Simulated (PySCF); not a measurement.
The aim was a calculation of C$_{6}$H$_{15}$B, triplet, at a GFN2-xTB geometry (a higher spin typed on purpose: for a closed-shell molecule this is an excited state) (in this run its highest filled SCF level lies above zero, so its values depend strongly on the basis, on diffuse functions most of all) with BLYP/STO-3G (PySCF).

Here is a job for PySCF.
```python
from pyscf import gto, scf, dft

mol = gto.M(
    atom='''
B    -0.18185573   -0.50090013    0.05313566
C     1.15514182    0.27594748   -0.66198135
C     1.27981259   -0.18155208   -2.09572941
H     1.28794453    0.23525994   -0.57669148
H     1.00563589    1.35375638   -0.60399935
H     0.42865686    0.13615344   -2.69054570
H     1.36553717   -1.26370242   -2.15863874
H     2.18236985    0.25625388   -2.53006721
C    -1.56966173   -0.07850327   -0.63686931
C    -1.89922682    1.42313200   -0.63132452
H    -2.35988854   -0.59158711   -0.07494834
H    -1.67123222   -0.43747898   -1.66477550
H    -1.20685422    1.97137635   -1.26749861
H    -1.83139132    1.82801820    0.37658533
H    -2.90759459    1.60398627   -1.00522160
C     0.09254780   -0.15523243    1.64598135
C     1.03125987   -1.10651205    2.36567935
H    -0.91589679   -0.25814472    2.05385197
H     0.42308362    0.87318884    1.81898999
H     2.04719751   -1.01675368    1.98506220
H     0.70890391   -2.13767891    2.24088217
H     1.06101737   -0.88126212    3.43349057
''',
    basis='sto-3g',
    charge=0,
    spin=2,
    verbose=4,
)

mf = dft.UKS(mol)
mf.xc = 'blyp'
mf.kernel()
```

Output, abridged:

```
PySCF version 2.14.0

[INPUT] verbose = 4
[INPUT] num. atoms = 22
[INPUT] num. electrons = 56
[INPUT] charge = 0
[INPUT] spin (= nelec alpha-beta = 2S) = 2
[INPUT] symmetry False subgroup None
[INPUT] Mole.unit = angstrom
[INPUT] Symbol           X                Y                Z      unit          X                Y                Z       unit  Magmom
[...]
nuclear repulsion = 316.07494962118
number of shells = 36
number of NR pGTOs = 150
number of NR cGTOs = 50
basis = sto-3g
ecp = {}

******** <class 'pyscf.dft.uks.UKS'> ********
method = UKS
initial guess = minao
damping factor = 0
level_shift factor = 0
DIIS = <class 'pyscf.scf.diis.CDIIS'>
diis_start_cycle = 1
diis_space = 8
diis_damp = 0
SCF conv_tol = 1e-09
SCF conv_tol_grad = None
SCF max_cycles = 50
direct_scf = True
direct_scf_tol = 1e-13
number electrons alpha = 29  beta = 27
XC library pyscf.dft.libxc version 7.1.2
    S. Lehtola, C. Steigemann, M. J. T. Oliveira, and M. A. L. Marques,  SoftwareX 7, 1–5 (2018)
XC functionals = blyp
    A. D. Becke,  Phys. Rev. A 38, 3098 (1988)
    C. Lee, W. Yang, and R. G. Parr,  Phys. Rev. B 37, 785 (1988)
    B. Miehlich, A. Savin, H. Stoll, and H. Preuss,  Chem. Phys. Lett. 157, 200 (1989)
radial grids:
    Treutler-Ahlrichs [JCP 102, 346 (1995); DOI:10.1063/1.469408] (M4) radial grids

becke partition: Becke, JCP 88, 2547 (1988); DOI:10.1063/1.454033
pruning grids: <function nwchem_prune>
grids dens level: 3
symmetrized grids: False
atomic radii adjust function: <function treutler_atomic_radii_adjust>
small_rho_cutoff = 0
Set gradient conv threshold to 3.16228e-05
tot grids = 245880
init E= -250.873089466005

cycle= 1 E= -248.740246166648  delta_E= 2.13  |g|= 0.422  |ddm|= 4.07

cycle= 2 E= -248.467829722431  delta_E= 0.272  |g|= 0.722  |ddm|= 1.86

cycle= 3 E= -248.848366131667  delta_E= -0.381  |g|= 0.179  |ddm|= 1.56

cycle= 4 E= -248.842105411578  delta_E= 0.00626  |g|= 0.181  |ddm|= 1.29

cycle= 5 E= -248.869903056558  delta_E= -0.0278  |g|= 0.0954  |ddm|=    1

cycle= 6 E= -248.873645802216  delta_E= -0.00374  |g|= 0.0581  |ddm|= 0.122

cycle= 7 E= -248.856319875383  delta_E= 0.0173  |g|= 0.127  |ddm|= 1.02

cycle= 8 E= -248.875862281214  delta_E= -0.0195  |g|= 0.0438  |ddm|= 0.559

cycle= 9 E= -248.857348769888  delta_E= 0.0185  |g|= 0.123  |ddm|= 0.556

cycle= 10 E= -248.862528438986  delta_E= -0.00518  |g|= 0.107  |ddm|= 0.103

cycle= 11 E= -248.858629005394  delta_E= 0.0039  |g|= 0.119  |ddm|= 0.0789

cycle= 12 E= -248.868723860614  delta_E= -0.0101  |g|= 0.0843  |ddm|= 0.227

cycle= 13 E= -248.869596834696  delta_E= -0.000873  |g|= 0.0805  |ddm|= 0.0248

cycle= 14 E= -248.877766359587  delta_E= -0.00817  |g|= 0.00914  |ddm|= 0.466

cycle= 15 E= -248.877667468318  delta_E= 9.89e-05  |g|= 0.0118  |ddm|= 0.0937

cycle= 16 E= -248.877739259103  delta_E= -7.18e-05  |g|= 0.00932  |ddm|= 0.13

cycle= 17 E= -248.87755296558  delta_E= 0.000186  |g|= 0.0155  |ddm|= 0.0423

cycle= 18 E= -248.877744653177  delta_E= -0.000192  |g|= 0.00889  |ddm|= 0.0422

cycle= 19 E= -248.877834986072  delta_E= -9.03e-05  |g|= 0.00222  |ddm|= 0.071

cycle= 20 E= -248.877839783543  delta_E= -4.8e-06  |g|= 0.000965  |ddm|= 0.00753

cycle= 21 E= -248.87784090472  delta_E= -1.12e-06  |g|= 5.55e-05  |ddm|= 0.00561

cycle= 22 E= -248.877840905876  delta_E= -1.16e-09  |g|= 4.8e-05  |ddm|= 0.000654

cycle= 23 E= -248.877840906237  delta_E= -3.61e-10  |g|= 4.42e-05  |ddm|= 1.8e-05

cycle= 24 E= -248.877840908322  delta_E= -2.08e-09  |g|= 1.45e-05  |ddm|= 0.000182

cycle= 25 E= -248.877840908578  delta_E= -2.56e-10  |g|= 1.46e-07  |ddm|= 9.05e-05

Extra cycle  E= -248.877840908508  delta_E= 6.95e-11  |g|= 7.56e-06  |ddm|= 4.77e-05
converged SCF energy = -248.877840908508  <S^2> = 2.0013057  2S+1 = 3.0008703
```

Diagnose this run.

Atom 4 was placed far too close to atom 2. The run ends without an error, but with the wrong result: -248.87784 Eh against -259.00130 Eh for the correct input (10.12 Eh). Signs: nuclear repulsion 316.07 Eh in place of 297.96 Eh. Mend: move it back to a bonding distance.
```diff
     atom='''
-B    -0.18185573   -0.50090013    0.05313566
-C     1.15514182    0.27594748   -0.66198135
-C     1.27981259   -0.18155208   -2.09572941
-H     1.28794453    0.23525994   -0.57669148
-H     1.00563589    1.35375638   -0.60399935
-H     0.42865686    0.13615344   -2.69054570
-H     1.36553717   -1.26370242   -2.15863874
-H     2.18236985    0.25625388   -2.53006721
-C    -1.56966173   -0.07850327   -0.63686931
-C    -1.89922682    1.42313200   -0.63132452
-H    -2.35988854   -0.59158711   -0.07494834
-H    -1.67123222   -0.43747898   -1.66477550
-H    -1.20685422    1.97137635   -1.26749861
-H    -1.83139132    1.82801820    0.37658533
-H    -2.90759459    1.60398627   -1.00522160
-C     0.09254780   -0.15523243    1.64598135
-C     1.03125987   -1.10651205    2.36567935
-H    -0.91589679   -0.25814472    2.05385197
-H     0.42308362    0.87318884    1.81898999
-H     2.04719751   -1.01675368    1.98506220
-H     0.70890391   -2.13767891    2.24088217
-H     1.06101737   -0.88126212    3.43349057
+B    -0.181856   -0.500900    0.053136
+C     1.155142    0.275947   -0.661981
+C     1.279813   -0.181552   -2.095729
+H     2.040493    0.004697   -0.093382
+H     1.005636    1.353756   -0.603999
+H     0.428657    0.136153   -2.690546
+H     1.365537   -1.263702   -2.158639
+H     2.182370    0.256254   -2.530067
+C    -1.569662   -0.078503   -0.636869
+C    -1.899227    1.423132   -0.631325
+H    -2.359889   -0.591587   -0.074948
+H    -1.671232   -0.437479   -1.664775
+H    -1.206854    1.971376   -1.267499
+H    -1.831391    1.828018    0.376585
+H    -2.907595    1.603986   -1.005222
+C     0.092548   -0.155232    1.645981
+C     1.031260   -1.106512    2.365679
+H    -0.915897   -0.258145    2.053852
+H     0.423084    0.873189    1.818990
+H     2.047198   -1.016754    1.985062
+H     0.708904   -2.137679    2.240882
+H     1.061017   -0.881262    3.433491
 ''',
```
